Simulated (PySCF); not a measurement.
C₆H₈NP.
SMILES with atom numbers: `[CH3:1][c:2]1[cH:3][n:4][p:5][c:6]([CH3:7])[cH:8]1` (hydrogens: H9, H10, H11 on C1; H12 on C3; H13, H14, H15 on C7; H16 on C8)

Cartesian coordinates in Å at the GFN2-xTB level; atoms count from 1:
```xyz
16
C6H8NP angstrom
C     -2.1953   -1.0232    0.0824
C     -1.0830   -0.0386   -0.1067
C     -1.3659    1.2699   -0.4811
N     -0.4895    2.2326   -0.6515
P      1.1043    2.1036   -0.4594
C      1.3267    0.4207    0.0093
C      2.7071   -0.1013    0.2754
C      0.2371   -0.4230    0.1235
H     -1.8643   -2.0333   -0.1497
H     -2.5304   -1.0083    1.1206
H     -3.0454   -0.7736   -0.5482
H     -2.4001    1.5554   -0.6546
H      3.4195    0.7164    0.3484
H      2.7317   -0.6755    1.2009
H      3.0226   -0.7592   -0.5351
H      0.4173   -1.4537    0.4144
```

Computed with TDDFT PBE0/def2-SVPD, vertical, gas phase, core orbitals frozen in the response (PySCF).

Ground-to-excited transition dipoles (e·a0, same axes as the geometry; the sign carries no meaning), for the states with f of 0.002 or more among the lowest 7:

```
state  E (hartree)      μx      μy      μz
   S1       0.1378  -0.019   0.067   0.225
   S3       0.1704   0.836   0.461  -0.048
   S4       0.1891   0.086   0.290  -0.331
   S5       0.1900   0.138   0.895  -0.127
   S6       0.2091   0.045  -0.056  -0.205
   S7       0.2239  -1.034   0.500  -0.220
```

**Question.** What oscillator strength does each state have?

**Answer.** f = (2/3) ΔE |μ|² with ΔE in hartree (27.2114 eV).

```tsv
state	|μ|² (au)	|μ| (D)	f
S1	0.055	0.60	0.005
S3	0.913	2.43	0.104
S4	0.201	1.14	0.025
S5	0.836	2.32	0.106
S6	0.047	0.55	0.007
S7	1.367	2.97	0.204
```

**Question.** What angle do the transition dipoles of S4 and S5 make?

**Answer.** |cos θ| = |μa·μb| / (|μa| |μb|) = 0.76, so θ ≈ 40° (taken between 0 and 90°, since the signs are arbitrary).

**Question.** How is the summed strength of these states shared among x, y and z?

**Answer.** (2/3) Σ ΔE μα² gives 0.242 for x, 0.174 for y and 0.034 for z, 0.451 in all.

**Question.** What peak molar absorption coefficient would the strongest computed level give as a lone Gaussian band 0.3 eV wide at half height?

**Answer.** ε(max) = 2.175×10⁸ f / FWHM, with the width in cm⁻¹. S7: 2.175×10⁸ × 0.2040 / 2420 ≈ 18000 L mol⁻¹ cm⁻¹.

On an x86-64 server with one thread (shared host), this took 36 s wall (grids of density and orbitals included).
